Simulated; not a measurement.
Reaction (ligand exchange at the Si–O bond): `C[SiH](F)OCF` + HCl → `C[SiH](F)Cl` + `OCF`

Computed with an electronic-structure code on PBE0-D4/def2-TZVP structures; ΔE is electronic, products minus reactants. CCSD(T)/CBS adds triple-zeta CCSD(T) − MP2 to the extrapolated MP2 energy (def2 sets, frozen cores). This one scheme is used for every species. DFT in def2-TZVPP. HSE06 is defined as in plane-wave codes. One conformer a species, not always the lowest.

| level | ΔE (kJ/mol) | difference from CCSD(T)/CBS |
| --- | --- | --- |
| ωB97X-V | -1.0 | -0.9 |
| PBE | -12.5 | -12.4 |
| revPBE | -16.1 | -16.0 |
| HSE06 | -10.6 | -10.5 |
| BHLYP | 1.1 | 1.2 |
| HF/def2-TZVPP | 2.9 | 3.0 |
| MP2/def2-TZVPP | -0.5 | -0.4 |
| CCSD(T)/def2-TZVPP | 3.3 | 3.4 |
| MP2/def2-QZVPP | -2.2 | -2.1 |
| CCSD/CBS(def2) | 0.6 | 0.7 |
| CCSD(T)/CBS | -0.1 | 0 |

Largest T1 diagnostic among the species: 0.011.

From BLYP to BHLYP (50 % exact exchange), in def2-TZVPP and without D4, ΔE moves by +6.0 kJ/mol. At CCSD(T), def2-SVP lies +3.5 kJ/mol from the extrapolated value and def2-TZVPP +3.4 kJ/mol.

CCSD(T)/CBS has its own doubt, a few kJ/mol and more with outer-core shells, so smaller differences from it don't rank the levels.

Wall times of runs on species here (2 to 12 atoms): CCSD(T)/def2-QZVPP single point, 0.95 s on 2 threads; PBE0-D4/def2-TZVP vibrational analysis (4 runs), 1.5 s to 2.9 min each on 2 to 4 threads. The processor was Arm Neoverse V2 (where recorded). Some hosts were shared with other jobs. The program was a development build.
